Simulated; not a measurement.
The gradient vanishes at this geometry of K(OH).

```xyz
3

K     -1.4673    -0.8597    -1.2214
O      0.7004    -0.0551     0.5365
H      0.7669     0.9146     0.6850
```
Charge 0, spin multiplicity 3.

Q: Is this stationary point a minimum or a saddle point for B3LYP (VWN5)/def2-TZVP, unrestricted? Give the evidence from the Hessian.

A: Minimum. Modes (cm⁻¹): 124, 201, 3546. At this level the state lies 3.16 eV above the end found at multiplicity 1. At this point <S²> = 2.00.
